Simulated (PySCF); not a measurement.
Sn(H)(F)2(OMe) (CH₄F₂OSn), SMILES C[O][SnH]([F])[F].

Geometry: B3LYP-D3(BJ)/def2-SVP. The def2 effective core potentials stand for the cores of Sn; spin–orbit coupling is left out. Other conformers were not sampled.

Two levels are set side by side: PBE/def2-TZVP (PySCF) and PBE0/def2-TZVP (PySCF). Same geometry, gas phase. Differences are taken from unrounded values.

```tsv
quantity	PBE0	PBE	PBE minus PBE0
orbital gap (eV)	6.62	4.01	-2.60
highest occupied level (eV)	-8.51	-6.90	1.62
lowest empty level (eV)	-1.90	-2.88	-0.99
dipole moment (D)	2.16	2.04	-0.12
mean polarisability (bohr³)	50.0	53.2	3.2
```

PBE's occupied levels lie high since its potential decays too fast outside the molecule; exact exchange lowers them and widens the gap. Loosely held outer electrons make PBE densities more polarisable. Differences between two approximate levels are no errors against the true value.

Rough cost on one machine, each run with all the roots and properties that it gave: PBE0 against PBE within a factor of 2.
